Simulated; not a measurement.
The numbers below are computed, except where a source is named.
Fr4+, configuration [Hg] 6p3. Level of theory: Dirac Kohn-Sham, LDA (Slater exchange, Perdew-Zunger correlation), spin-unpolarised, spherical densities, finite nucleus; open shells fill j = l - 1/2 first; Fermi nuclear charge, rms radius 5.6951 fm (a radial shooting solver on a logarithmic mesh with Libxc functionals).

Normalised radial functions P(r) = r R(r) (large component), r in bohr:

r	5p3/2	6p1/2	6p3/2
0.0005753	0.0008	0.0043	0.0003
0.0009004	0.0019	0.0066	0.0008
0.001398	0.0043	0.0101	0.0017
0.002188	0.0097	0.0159	0.0040
0.003398	0.0211	0.0255	0.0086
0.005318	0.0453	0.0419	0.0185
0.008258	0.0913	0.0677	0.0373
0.01292	0.1719	0.1050	0.0702
0.02007	0.2803	0.1436	0.1143
0.03141	0.3605	0.1497	0.1469
0.04877	0.2602	0.0627	0.1055
0.07633	-0.1442	-0.1272	-0.0600
0.1185	-0.5007	-0.2060	-0.2035
0.1855	-0.0489	0.0815	-0.0131
0.288	0.7114	0.2977	0.2872
0.4508	0.0259	-0.1773	-0.0356
0.7	-1.1934	-0.4254	-0.4420
1.096	-0.9405	0.3432	0.1230
1.701	-0.2236	0.8716	0.8022
2.663	-0.0130	0.4851	0.5820
4.135	-0.0001	0.0782	0.1219
6.471	0.0000	0.0021	0.0047

5p3/2: eigenvalue -173.48 eV, 3 radial nodes at r = 0.0669, 0.190, 0.455 bohr, <r> = 0.871 bohr, 90 % of the charge inside 1.25 bohr. 6p1/2: eigenvalue -51.585 eV, 4 radial nodes at r = 0.0574, 0.169, 0.398, 0.932 bohr, <r> = 1.88 bohr, 90 % of the charge inside 2.68 bohr. 6p3/2: eigenvalue -45.590 eV, 4 radial nodes at r = 0.0667, 0.188, 0.439, 1.03 bohr, <r> = 2.07 bohr, 90 % of the charge inside 2.94 bohr.

Time and hardware: the calculation behind this took 0.16 s of wall time on one thread (processor not recorded).
